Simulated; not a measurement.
A geometry optimisation was started from the structure below. C2H5Si (intended: SMILES [CH2][Si]C), torsions set: C1-Si2-C3-H6 = -60 deg, H4-C1-Si2-C3 = 180 deg.

```xyz
8

C      1.6762    -0.5539     0.0180
Si     0.1073    -0.5180     0.8671
C     -1.3519     0.3145    -0.0532
H      2.5312    -1.0126     0.4950
H      1.9568     0.3019    -0.5841
H     -1.1072     1.3543    -0.2614
H     -1.5363    -0.1850    -1.0024
H     -2.2760     0.2989     0.5209
```
Charge 0, spin multiplicity 2.

Calculation: r2SCAN0/def2-TZVP, unrestricted.

After 17 energy evaluations the energy has fallen by 19.78 kJ/mol and the intended bonds are there. The end point (Cs): minimum. The set torsions now read 0, 180°.

Final geometry:
```xyz
8

C      1.6991    -0.4010     0.1907
Si     0.0683    -0.8258     0.4193
C     -1.3573     0.2608    -0.1220
H      2.5214    -1.0258     0.5019
H      1.9734     0.5320    -0.2862
H     -0.9407     1.1580    -0.5779
H     -1.9863    -0.2464    -0.8490
H     -1.9776     0.5482     0.7230
```

At the end point <S²> = 0.79. Bonds are judged by distance (1.2 times the sum of covalent radii, 1.32 for bridging hydrogen, 1.5 where pieces are held stiffly; atoms across a flat four-ring of two O, N, S or halogen bridges, and doubly bridged s-block atoms, are not joined).

The first relaxation and Hessian took roughly 5 core-minutes.
